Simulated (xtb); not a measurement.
C5H15NSi, charge +1, doublet, from a rough starting geometry (a state made from the parent by changing its charge; the spin is typed, not shown lowest); GFN2-xTB (xtb).

The xtb input:
```
$ xtb mol.xyz --gfn 2 --chrg 1 --uhf 1 --opt vtight --json

# file mol.xyz
22

C      1.71368213    -1.02511731     1.10533340
N      1.11912163    -0.06082059     0.23589905
C      2.00369729     0.31712561    -0.90964595
Si    -0.63881125     0.10675897     0.03573782
C     -1.46013135    -1.15513619    -0.99877931
C     -1.32995473     0.12699955     1.75290765
C     -0.94930654     1.88796176    -0.85801752
H      1.01897839    -1.20628472     1.81462800
H      1.86260038    -1.93692366     0.53657448
H      2.68302347    -0.63370921     1.42771747
H      2.18731626    -0.54909183    -1.58405317
H      1.52732533     1.15236495    -1.53407774
H      2.97862284     0.63458463    -0.53084370
H     -1.27513579    -2.27163097    -0.56740230
H     -2.56291112    -1.05213876    -1.13672651
H     -1.11476499    -1.27483507    -2.03159825
H     -0.81238029     0.77880603     2.43865874
H     -1.31558193    -0.84483096     2.17182868
H     -2.43153747     0.49442701     1.78875761
H     -2.01343142     2.05512557    -0.71426313
H     -0.64863860     1.83057050    -1.82348559
H     -0.35448131     2.64186085    -0.35809776
```

### Question
Write the output that xtb gives for this input, abridged.

### Answer

```
   ID    Z sym.   atoms
    1    6 C      1, 3, 5-7
    2    7 N      2
    3   14 Si     4
    4    1 H      8-22

           -------------------------------------------------
          |                Calculation Setup                |
           -------------------------------------------------

           -------------------------------------------------
          |                 G F N 2 - x T B                 |
           -------------------------------------------------

          ...................................................
          :                      SETUP                      :
          :.................................................:
          :  # basis functions                  49          :
          :  # atomic orbitals                  48          :
          :  # shells                           30          :
          :  # electrons                        43          :
          :  max. iterations                   250          :
          :  Hamiltonian                  GFN2-xTB          :
          :  restarted?                      false          :
          :  GBSA solvation                  false          :
          :  PC potential                    false          :
          :  electronic temp.          300.0000000     K    :
          :  accuracy                    1.0000000          :
          :  -> integral cutoff          0.2500000E+02      :
          :  -> integral neglect         0.1000000E-07      :
          :  -> SCF convergence          0.1000000E-05 Eh   :
          :  -> wf. convergence          0.1000000E-03 e    :
          :  Broyden damping             0.4000000          :
          :  net charge                          1          :
          :  unpaired electrons                  1          :
          ...................................................

 iter      E             dE          RMSdq      gap      omega  full diag
   1    -22.6564960 -0.226565E+02  0.335E+00    6.26       0.0  T
   2    -22.6963545 -0.398586E-01  0.395E+00    5.58       1.0  T
   3    -22.8379619 -0.141607E+00  0.189E+00    6.11       1.0  T
   4    -22.7231370  0.114825E+00  0.266E+00    6.19       1.0  T
   5    -22.8437185 -0.120582E+00  0.669E-01    6.15       1.0  T
   6    -22.8467483 -0.302981E-02  0.458E-01    6.31       1.0  T
   7    -22.8480274 -0.127909E-02  0.273E-01    6.34       1.0  T
   8    -22.8464535  0.157390E-02  0.331E-01    6.37       1.0  T
   9    -22.8481521 -0.169855E-02  0.140E-01    6.41       1.0  T
  10    -22.8482217 -0.696284E-04  0.106E-01    6.40       1.0  T
  11    -22.8484219 -0.200173E-03  0.400E-02    6.40       1.0  T
  12    -22.8484375 -0.156445E-04  0.279E-02    6.40       1.0  T
  13    -22.8484510 -0.134561E-04  0.492E-03    6.40       4.3  T
  14    -22.8484514 -0.411092E-06  0.140E-03    6.40      15.2  T
  15    -22.8484512  0.205778E-06  0.340E-03    6.40       6.3  T
  16    -22.8484514 -0.214667E-06  0.476E-04    6.40      44.8  T
  17    -22.8484514 -0.430868E-08  0.110E-04    6.40     193.7  T

   *** convergence criteria satisfied after 17 iterations ***

         :::::::::::::::::::::::::::::::::::::::::::::::::::::
         ::                     SUMMARY                     ::
         :::::::::::::::::::::::::::::::::::::::::::::::::::::
         :: total energy             -22.515775176982 Eh    ::
         :: gradient norm              0.192217738919 Eh/a0 ::
         :: HOMO-LUMO gap              6.401812102142 eV    ::
         ::.................................................::
         :: SCC energy               -22.848297218978 Eh    ::
         :: -> isotropic ES            0.094971803601 Eh    ::
         :: -> anisotropic ES         -0.007042814457 Eh    ::
         :: -> anisotropic XC          0.016783869127 Eh    ::
         :: -> dispersion             -0.013351921735 Eh    ::
         :: repulsion energy           0.332522041996 Eh    ::
         :: add. restraining           0.000000000000 Eh    ::
         :: total charge               1.000000000086 e     ::
         :::::::::::::::::::::::::::::::::::::::::::::::::::::

      -----------------------------------------------------------
     |                   =====================                   |
     |                        A N C O P T                        |
     |                   =====================                   |
     |               Approximate Normal Coordinate               |
     |                Rational Function Optimizer                |
      -----------------------------------------------------------
      -----------------------------------------------------------
     |                   =====================                   |
     |                        A N C O P T                        |
     |                   =====================                   |
     |               Approximate Normal Coordinate               |
     |                Rational Function Optimizer                |
      -----------------------------------------------------------

          ...................................................
          :                      SETUP                      :
          :.................................................:
          :   optimization level         verytight          :
          :   max. optcycles                   440          :
          :   ANC micro-cycles                  20          :
          :   degrees of freedom                60          :
          :.................................................:
          :   RF solver                   davidson          :
          :   write xtbopt.log                true          :
          :   linear?                        false          :
          :   energy convergence         0.1000000E-06 Eh   :
          :   grad. convergence          0.2000000E-03 Eh/α :
          :   maxmium RF displ.          1.0000000          :
          :   Hlow (freq-cutoff)         0.1000000E-01      :
[...]
 * total energy  :   -22.5584119 Eh     change       -0.3326623E-05 Eh
 * total energy  :   -22.5584137 Eh     change       -0.1794051E-05 Eh
 * total energy  :   -22.5584152 Eh     change       -0.1490332E-05 Eh
 * total energy  :   -22.5584169 Eh     change       -0.1740409E-05 Eh
 * total energy  :   -22.5584190 Eh     change       -0.2064119E-05 Eh
 * total energy  :   -22.5584202 Eh     change       -0.1238462E-05 Eh
 * total energy  :   -22.5584207 Eh     change       -0.4429900E-06 Eh
 * total energy  :   -22.5584213 Eh     change       -0.6649738E-06 Eh
 * total energy  :   -22.5584218 Eh     change       -0.4135676E-06 Eh
 * total energy  :   -22.5584219 Eh     change       -0.1771252E-06 Eh
 * total energy  :   -22.5584221 Eh     change       -0.1463939E-06 Eh
 * total energy  :   -22.5584221 Eh     change       -0.5083079E-07 Eh
   *** GEOMETRY OPTIMIZATION CONVERGED AFTER 38 ITERATIONS ***
         :: total energy             -22.558422134480 Eh    ::
[...]
        14        2.0000           -0.6256745             -17.0255
        15        2.0000           -0.6202825             -16.8787
        16        2.0000           -0.6154563             -16.7474
        17        2.0000           -0.6127898             -16.6749
        18        2.0000           -0.6087147             -16.5640
        19        2.0000           -0.5996876             -16.3183
        20        2.0000           -0.5740469             -15.6206
        21        2.0000           -0.5668734             -15.4254
        22        1.0000           -0.5429406             -14.7742 (HOMO)
        23                         -0.3207027              -8.7268 (LUMO)
        24                         -0.3013011              -8.1988
        25                         -0.2934663              -7.9856
        26                         -0.1835633              -4.9950
        27                         -0.1642749              -4.4701
        28                         -0.1343093              -3.6547
        29                         -0.0614270              -1.6715
        30                         -0.0179584              -0.4887
        31                         -0.0095748              -0.2605
        32                          0.0205504               0.5592
        33                          0.0383809               1.0444
       ...                                ...                  ...
        48                          0.4031772              10.9710
      -------------------------------------------------------------
                  HL-Gap            0.2222379 Eh            6.0474 eV
             Fermi-level           -0.4933642 Eh          -13.4251 eV

     #   Z          covCN         q      C6AA      α(0)
     1   6 C        3.726    -0.074    22.019     6.700
     2   7 N        2.635    -0.113    23.472     7.195
     3   6 C        3.725    -0.074    22.023     6.701
     4  14 Si       3.492     0.551    99.615    19.331
     5   6 C        3.645    -0.194    24.714     7.145
     6   6 C        3.650    -0.215    25.151     7.204
     7   6 C        3.650    -0.216    25.172     7.207
     8   1 H        0.925     0.087     1.905     2.158
     9   1 H        0.924     0.102     1.770     2.080
    10   1 H        0.924     0.112     1.678     2.026
    11   1 H        0.924     0.103     1.762     2.076
    12   1 H        0.925     0.087     1.904     2.158
    13   1 H        0.924     0.112     1.679     2.026
    14   1 H        0.925     0.085     1.924     2.169
    15   1 H        0.925     0.088     1.900     2.155
    16   1 H        0.925     0.086     1.921     2.168
    17   1 H        0.925     0.080     1.980     2.201
    18   1 H        0.925     0.077     2.011     2.218
    19   1 H        0.925     0.080     1.977     2.199
    20   1 H        0.925     0.080     1.981     2.201
    21   1 H        0.925     0.077     2.015     2.220
    22   1 H        0.925     0.080     1.982     2.202

 Mol. C6AA /au·bohr⁶  :       3537.428208
 Mol. C8AA /au·bohr⁸  :      94517.962505
 Mol. α(0) /au        :         93.738680

Wiberg/Mayer (AO) data.
largest (>0.10) Wiberg bond orders for each atom

 ---------------------------------------------------------------------------
     #   Z sym  total        # sym  WBO       # sym  WBO       # sym  WBO
 ---------------------------------------------------------------------------
     1   6 C    3.963 --     2 N    1.091     8 H    0.975     9 H    0.941
                            10 H    0.912
     2   7 N    3.440 --     3 C    1.092     1 C    1.091     4 Si   0.908
                             5 C    0.134
     3   6 C    3.962 --     2 N    1.092    12 H    0.976    11 H    0.938
                            13 H    0.913
     4  14 Si   3.648 --     2 N    0.908     7 C    0.905     6 C    0.898
                             5 C    0.772
     5   6 C    3.958 --    16 H    0.974    14 H    0.974    15 H    0.973
                             4 Si   0.772     2 N    0.134
     6   6 C    3.986 --    19 H    0.972    18 H    0.971    17 H    0.970
                             4 Si   0.898
     7   6 C    3.986 --    20 H    0.972    21 H    0.971    22 H    0.970
                             4 Si   0.905
     8   1 H    0.992 --     1 C    0.975
     9   1 H    0.989 --     1 C    0.941
    10   1 H    0.984 --     1 C    0.912
    11   1 H    0.988 --     3 C    0.938
    12   1 H    0.992 --     3 C    0.976
    13   1 H    0.984 --     3 C    0.913
    14   1 H    0.993 --     5 C    0.974
    15   1 H    0.991 --     5 C    0.973
    16   1 H    0.993 --     5 C    0.974
    17   1 H    0.994 --     6 C    0.970
    18   1 H    0.994 --     6 C    0.971
    19   1 H    0.993 --     6 C    0.972
    20   1 H    0.993 --     7 C    0.972
    21   1 H    0.994 --     7 C    0.971
    22   1 H    0.994 --     7 C    0.970
 ---------------------------------------------------------------------------

Topologies differ in total number of bonds
Writing topology from bond orders to xtbtopo.mol

molecular dipole:
                 x           y           z       tot (Debye)
 q only:        0.467      -0.138       0.005
   full:        0.581      -0.164       0.008       1.536
molecular quadrupole (traceless):
                xx          xy          yy          xz          yz          zz
 q only:        5.463      -1.380      -3.312       0.034      -1.886      -2.151
  q+dip:        5.631      -1.382      -3.190       0.195      -1.305      -2.441
   full:        6.478      -1.522      -3.668       0.259      -1.467      -2.810

optimized geometry written to: xtbopt.xyz

           -------------------------------------------------
          | TOTAL ENERGY              -22.558422134480 Eh   |
          | GRADIENT NORM               0.000037140366 Eh/α |
          | HOMO-LUMO GAP               6.047401492800 eV   |
           -------------------------------------------------
```
